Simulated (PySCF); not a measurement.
Choosing a molecule for a target property.

Each SMILES stands for a single optimised conformer of the isolated species, non-relativistic unless stated; the electronic structure was computed with PySCF and density fitting.

The conformers computed, where there is a choice (atom-mapped SMILES and torsion angles):
- `[CH3:1][CH2:2]/[C:3](=[CH:4]/[O:5][CH3:6])[C:7]([F:8])([F:9])[F:10]`: C1–C2–C3–C4 108°, C3–C4–O5–C6 -173°, C2–C3–C7–F8 -138°
- `[CH3:1]/[C:2]([Cl:3])=[C:4](/[CH3:5])[Se:6]/[C:7]([CH3:8])=[C:9](\[CH3:10])[Cl:11]`: C2–C4–Se6–C7 126°, C4–Se6–C7–C8 -59°
- `[CH3:1][c:2]1[cH:3][n:4]([CH:5]([CH3:6])[CH3:7])[cH:8][p:9]1`: C3–N4–C5–C6 -64°
- `[CH3:1][NH:2][c:3]1[cH:4][cH:5][cH:6][s:7]1`: C1–N2–C3–C4 -9°

**Question.** Wanted: lowest triplet excitation (Tamm–Dancoff) above 4.4 eV (TDA wB97X-D/def2-SVPD) and lowest singlet excitation above 4.7 eV (TDDFT wB97X-D/def2-SVPD), at PBE0-D3(BJ)/def2-SVP geometries. Which candidate meets both?
A. `[NH3]->[Cu+]<-[NH3]`
B. `Cc1cn(C(C)C)cp1`
C. `FC1=CN=NN=C1`
D. `C/C(Cl)=C(/C)[Se]/C(C)=C(\C)Cl`
E. `CNc1cccs1`
F. `CC/C(=C/OC)C(F)(F)F`

**Answer.** A. Computed values:
```csv
species,lowest triplet excitation (Tamm–Dancoff),lowest singlet excitation
FC1=CN=NN=C1,3.03 eV,4.06 eV
CNc1cccs1,3.42 eV,4.83 eV
Cc1cn(C(C)C)cp1,3.61 eV,5.44 eV
C/C(Cl)=C(/C)[Se]/C(C)=C(\C)Cl,3.82 eV,4.64 eV
CC/C(=C/OC)C(F)(F)F,3.93 eV,6.29 eV
[NH3]->[Cu+]<-[NH3],4.93 eV,5.98 eV
```

**Question.** Wanted: HOMO energy between -9 eV and -7.6 eV (wB97X-D/def2-SVPD) and electronic spatial extent ⟨r²⟩ about the centre of nuclear charge above 3000 bohr² (wB97X-D/def2-SVPD), at PBE0-D3(BJ)/def2-SVP geometries. Which candidate meets both?
A. `CB(Cl)Cl`
B. `C(C)(n1cpc(c1)C)C`
C. `[NH3]->[Cu+]<-[NH3]`
D. `CNC1=CC=CS1`
E. `C/C(Cl)=C(/C)[Se]/C(C)=C(\C)Cl`
F. `Fc1cnnnc1`
G. `CC/C(=C/OC)C(F)(F)F`

**Answer.** E. Computed values:
```
                       species  HOMO energy  electronic spatial extent ⟨r²⟩ about the centre of nuclear charge
           [NH3]->[Cu+]<-[NH3]    -13.74 eV                                                          353 bohr²
                      CB(Cl)Cl    -10.91 eV                                                          544 bohr²
                     Fc1cnnnc1     -9.69 eV                                                          577 bohr²
           CC/C(=C/OC)C(F)(F)F     -8.72 eV                                                         1598 bohr²
C/C(Cl)=C(/C)[Se]/C(C)=C(\C)Cl     -8.07 eV                                                         3850 bohr²
             C(C)(n1cpc(c1)C)C     -7.84 eV                                                         1625 bohr²
                   CNC1=CC=CS1     -7.30 eV                                                          920 bohr²
```

**Question.** Wanted: smallest rotational constant between 1 GHz and 1.7 GHz (PBE0-D3(BJ)/def2-SVP) and static isotropic polarisability above 40 au (wB97X-D/def2-SVPD), at PBE0-D3(BJ)/def2-SVP geometries. Which candidate meets both?
A. `CB(Cl)Cl`
B. `CNc1sccc1`
C. `C/C(Cl)=C(/C)[Se]/C(C)=C(\C)Cl`
D. `[NH3]->[Cu+]<-[NH3]`

**Answer.** B. Computed values:
| species | smallest rotational constant | static isotropic polarisability |
| --- | --- | --- |
| C/C(Cl)=C(/C)[Se]/C(C)=C(\C)Cl | 0.279 GHz | 160.7 au |
| CNc1sccc1 | 1.289 GHz | 86.0 au |
| CB(Cl)Cl | 2.090 GHz | 53.7 au |
| [NH3]->[Cu+]<-[NH3] | 3.618 GHz | 34.4 au |

**Question.** Wanted: dipole moment above 4 D (wB97X-D/def2-SVPD) and HOMO–LUMO gap above 9.26 eV (wB97X-D/def2-SVPD), at PBE0-D3(BJ)/def2-SVP geometries. Which candidate meets both?
A. `CNc1cccs1`
B. `CB(Cl)Cl`
C. `CC/C(=C/OC)C(F)(F)F`
D. `Fc1cnnnc1`
E. `C/C(Cl)=C(/C)[Se]/C(C)=C(\C)Cl`

**Answer.** C. Computed values:
```
                       species  dipole moment  HOMO–LUMO gap
C/C(Cl)=C(/C)[Se]/C(C)=C(\C)Cl         0.74 D        9.21 eV
                      CB(Cl)Cl         1.56 D       11.42 eV
                     CNc1cccs1         1.81 D        9.00 eV
                     Fc1cnnnc1         3.69 D        9.32 eV
           CC/C(=C/OC)C(F)(F)F         4.13 D       10.28 eV
```

Wall times with 7 to 23 atoms in the input: PBE0-D3(BJ)/def2-SVP geometry optimisation (4 runs), 7.5 s to 16 min each; TDDFT wB97X-D/def2-SVPD (7 runs), 6.2 s to 9.5 min each. They ran on one thread of various AMD EPYC and Arm Neoverse processors (where recorded). This isn't a like-for-like benchmark. Some hosts were shared, so the times are rough.
